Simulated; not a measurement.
Reaction (β-hydride elimination): `CC[SiH2]SC` → `CS[SiH3]` + `C=C`

Computed with an electronic-structure code on PBE0-D4/def2-TZVP structures; ΔE is electronic, products minus reactants. CCSD(T)/CBS adds triple-zeta CCSD(T) − MP2 to the extrapolated MP2 energy (def2 sets, frozen cores). This one scheme is used for every species. DFT in def2-TZVPP. Each species was taken in one conformer, which may not be the lowest.

```csv
level,ΔE (eV)
r2SCAN,1.55
CCSD/CBS(def2),1.47
```

(1) What does CCSD(T)/CBS give? (Best estimate.)

Largest T1 diagnostic among the species: 0.011.

## Answers

(1) The program gave: +1.49 eV. The listed levels differ from it by 0.06, -0.02 eV.

The D4 term adds +0.19 eV with B3LYP and +0.11 eV with PBE0; it sums over pairs of atoms, weighted by their polarisabilities, and B3LYP, whose exchange is more repulsive, gets the larger term. In def2-TZVPP, CCSD(T) changes the Hartree–Fock value by +0.34 eV (the triples alone add +0.02 eV) and MP2 changes it by +0.48 eV. From PBE to PBE0 (25 % exact exchange), in def2-TZVPP and without D4, ΔE moves by +0.11 eV.

B3LYP here is the variant with VWN-RPA as its local correlation; programs differ in this.

CCSD(T)/CBS has its own doubt, a few kJ/mol and more with outer-core shells, so smaller differences from it don't rank the levels.

Wall times of runs on species here (6 to 15 atoms): PBE0-D4/def2-TZVPP single point (3 runs), 0.5 to 2.3 s each on 2 to 4 threads, plus one NVIDIA H100 GPU for one of the runs; PBE0-D4/def2-TZVP vibrational analysis (2 runs), 12 to 39 s each on 2 to 4 threads. They ran on AMD EPYC 7R13 or Arm Neoverse V2. The hosts and some GPUs were shared with other jobs. The program was a development build.
